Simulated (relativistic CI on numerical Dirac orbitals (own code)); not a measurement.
# Electric-dipole transitions in Ts LXXIX

Method of calculation: Dirac-Coulomb-Breit CI, separate exchange-only KLI orbitals for each configuration, model QED (radiative potential, 1s self-energy scaled to tabulated hydrogen-like ionisation energies up to Z = 110 and extrapolated), unscaled Slater integrals (own radial code, finite nucleus).

CI space (outside the closed core [Ar] 3d10): 4s²4p⁶4d³, 4s²4p⁶4d²4f, 4s²4p⁵4d⁴, 4s4p⁶4d⁴, 4s4p⁶4d³4f, 4s²4p⁶4d4f5s, 4s²4p⁶4d²5s, 4s²4p⁶4d²5p, 4s²4p⁵4d³5s, 4s²4p⁶4d²5d, 4s²4p⁶4d4f², 4s²4p⁶4f³, 4s4p⁶4d4f³, 4s²4p⁶4f²5s, 4s²4p⁶4f²5p, 4s²4p⁶4d5s², 4s²4p⁶4f5s², 4s4p⁶4d4f5s², 4s²4p⁶5s²5p. Double excitations out of closed p, d and f shells are left out; levels of such configurations are missing from the list, as are those of other unlisted configurations, and high levels can miss mixing partners. These lack a partner that the ground configuration has and come out too high: 4s²4p⁵4d³5s, 4s²4p⁶4d²5d.

```tsv
λ vac (nm)	Lower	Upper	A (s⁻¹)	E lower (10³ cm⁻¹)	E upper (10³ cm⁻¹)
1.9351	4s²4p⁶4d³ ⁴F5/2 [2]	4s²4p⁶4d²4f ²G°7/2 [114]	1.64e+12	1548.1	6715.6
1.9495	4s²4p⁶4d³ ²D3/2 [1]	4s²4p⁶4d²4f ²F°5/2 [41]	1.60e+13	0.0	5129.6
1.9545	4s²4p⁶4d³ ⁴F5/2 [2]	4s²4p⁶4d²4f ⁴G°5/2 [110]	9.69e+12	1548.1	6664.6
1.9549	4s²4p⁶4d³ ⁴F5/2 [2]	4s²4p⁶4d²4f ⁴G°7/2 [109]	4.80e+12	1548.1	6663.5
1.9562	4s²4p⁶4d³ ⁴P3/2 [3]	4s²4p⁶4d²4f ⁴D°3/2 [112]	9.32e+12	1579.6	6691.5
1.9620	4s²4p⁶4d³ ⁴P1/2 [5]	4s²4p⁶4d²4f ⁴D°1/2 [113]	1.24e+13	1614.4	6711.2
1.9666	4s²4p⁶4d³ ⁴P3/2 [3]	4s²4p⁶4d²4f ⁴G°5/2 [110]	5.93e+12	1579.6	6664.6
1.9674	4s²4p⁶4d³ ²D3/2 [1]	4s²4p⁶4d²4f ²D°3/2 [40]	1.39e+13	0.0	5082.8
1.9696	4s²4p⁶4d³ ⁴P1/2 [5]	4s²4p⁶4d²4f ⁴D°3/2 [112]	5.02e+12	1614.4	6691.5
1.9697	4s²4p⁶4d³ ²H9/2 [4]	4s²4p⁶4d²4f ²H°9/2 [111]	7.07e+12	1611.3	6688.2
1.9717	4s²4p⁶4d³ ²G7/2 [6]	4s²4p⁶4d²4f ²H°9/2 [111]	8.44e+12	1616.4	6688.2
1.9791	4s²4p⁶4d³ ⁴F7/2 [9]	4s²4p⁶4d²4f ²F°5/2 [188]	3.86e+12	3147.7	8200.4
1.9813	4s²4p⁶4d³ ²G7/2 [6]	4s²4p⁶4d²4f ⁴G°7/2 [109]	6.78e+12	1616.4	6663.5
1.9864	4s²4p⁶4d³ ²D5/2 [7]	4s²4p⁶4d²4f ⁴D°5/2 [121]	3.29e+12	1768.5	6802.7
1.9877	4s²4p⁶4d³ ⁴F7/2 [9]	4s²4p⁶4d²4f ²F°7/2 [187]	5.07e+12	3147.7	8178.8
1.9902	4s²4p⁶4d³ ²D5/2 [7]	4s²4p⁶4d²4f ²P°3/2 [119]	1.13e+13	1768.5	6793.1
1.9935	4s²4p⁶4d³ ⁴P5/2 [12]	4s²4p⁶4d²4f ⁴P°3/2 [192]	1.17e+13	3226.3	8242.7
1.9960	4s²4p⁶4d³ ²H9/2 [4]	4s²4p⁶4d²4f ²I°11/2 [108]	1.15e+13	1611.3	6621.2
1.9963	4s²4p⁶4d³ ²D5/2 [7]	4s²4p⁶4d²4f ⁴P°5/2 [118]	8.10e+12	1768.5	6777.8
2.0006	4s²4p⁶4d³ ⁴F7/2 [9]	4s²4p⁶4d²4f ⁴G°9/2 [185]	4.20e+12	3147.7	8146.1
2.0104	4s²4p⁶4d³ ⁴P5/2 [12]	4s²4p⁶4d²4f ²F°5/2 [188]	4.80e+12	3226.3	8200.4
2.0150	4s²4p⁶4d³ ⁴F9/2 [10]	4s²4p⁶4d²4f ⁴G°9/2 [185]	6.29e+12	3183.2	8146.1
2.0213	4s²4p⁶4d³ ⁴F9/2 [10]	4s²4p⁶4d²4f ²H°11/2 [184]	4.55e+12	3183.2	8130.6
2.0214	4s²4p⁶4d³ ²D5/2 [7]	4s²4p⁶4d²4f ²G°7/2 [114]	6.69e+12	1768.5	6715.6
2.0240	4s²4p⁶4d³ ⁴P3/2 [3]	4s²4p⁶4d²4f ⁴P°1/2 [107]	9.23e+12	1579.6	6520.3
2.0246	4s²4p⁶4d³ ⁴F5/2 [2]	4s²4p⁶4d²4f ⁴D°3/2 [105]	6.76e+12	1548.1	6487.2
2.0313	4s²4p⁶4d³ ²D3/2 [17]	4s²4p⁶4d²4f ²F°5/2 [195]	9.00e+12	3418.2	8341.2
2.0327	4s²4p⁶4d³ ⁴F5/2 [2]	4s²4p⁶4d²4f ²F°7/2 [103]	2.98e+12	1548.1	6467.7
2.0350	4s²4p⁶4d³ ⁴P3/2 [3]	4s²4p⁶4d²4f ²D°5/2 [106]	2.46e+12	1579.6	6493.5
2.0354	4s²4p⁶4d³ ²F5/2 [16]	4s²4p⁶4d²4f ²G°7/2 [189]	4.39e+12	3295.9	8209.0
2.0452	4s²4p⁶4d³ ²H11/2 [14]	4s²4p⁶4d²4f ²H°11/2 [184]	6.02e+12	3241.1	8130.6
2.0465	4s²4p⁶4d³ ²F7/2 [15]	4s²4p⁶4d²4f ²H°9/2 [186]	7.41e+12	3290.2	8176.6
2.0504	4s²4p⁶4d³ ²G7/2 [6]	4s²4p⁶4d²4f ²D°5/2 [106]	5.45e+12	1616.4	6493.5
2.0556	4s²4p⁶4d³ ²H9/2 [4]	4s²4p⁶4d²4f ²G°9/2 [104]	4.66e+12	1611.3	6476.1
2.0577	4s²4p⁶4d³ ²G7/2 [6]	4s²4p⁶4d²4f ²G°9/2 [104]	2.78e+12	1616.4	6476.1
2.0591	4s²4p⁶4d³ ²H9/2 [4]	4s²4p⁶4d²4f ²F°7/2 [103]	3.61e+12	1611.3	6467.7
2.0614	4s²4p⁶4d³ ²H11/2 [14]	4s²4p⁶4d²4f ²I°13/2 [183]	6.44e+12	3241.1	8092.2
2.0735	4s²4p⁶4d³ ²D3/2 [1]	4s²4p⁶4d²4f ²P°1/2 [37]	7.54e+12	0.0	4822.8
2.1250	4s²4p⁶4d³ ²H11/2 [14]	4s²4p⁵4d⁴ ²G°9/2 [179]	7.00e+12	3241.1	7947.1
2.1328	4s²4p⁶4d³ ⁴F9/2 [10]	4s²4p⁵4d⁴ ⁴D°7/2 [176]	5.94e+12	3183.2	7871.9
2.1423	4s²4p⁶4d³ ²F7/2 [15]	4s²4p⁵4d⁴ ²D°5/2 [180]	5.65e+12	3290.2	7958.0
2.2070	4s²4p⁶4d³ ²H11/2 [14]	4s²4p⁵4d⁴ ²H°11/2 [170]	3.17e+12	3241.1	7772.1
2.6659	4s²4p⁶4d³ ⁴F7/2 [9]	4s²4p⁶4d²4f ²H°9/2 [128]	1.32e+12	3147.7	6898.8
2.6781	4s²4p⁶4d³ ²H11/2 [14]	4s²4p⁶4d²4f ²I°13/2 [134]	1.45e+12	3241.1	6975.2
2.6783	4s²4p⁶4d³ ⁴F9/2 [10]	4s²4p⁶4d²4f ²H°11/2 [130]	1.56e+12	3183.2	6916.9
```

Terms are leading LS components. Brackets give the number of a level in order of energy, since labels repeat. The list gives strong lines, with weight on those to low levels, without lines whose two gauges differ by over a factor of 2.5, among the lowest 200 of 2172 levels, so that lines to higher ones, which can be the strongest, are missing. Levels whose partners in the same complex of configurations lie outside the list can be far off, and so can their lines. Rates are taken at the computed energies, electric ones in the length gauge.

At this charge energies of transitions that change n are usually good to better than 1 %, and those within a shell (Δn = 0) to a few per cent.

LS names give the leading component of a level, which can be under half, so a name can repeat, a term be missing and a line seem to break the LS rules.

Run time: the calculation behind this needed 2.1 s of wall time on one thread of Intel Xeon Platinum 8375C (Ice Lake). The host was shared with other jobs, which can slow a run.
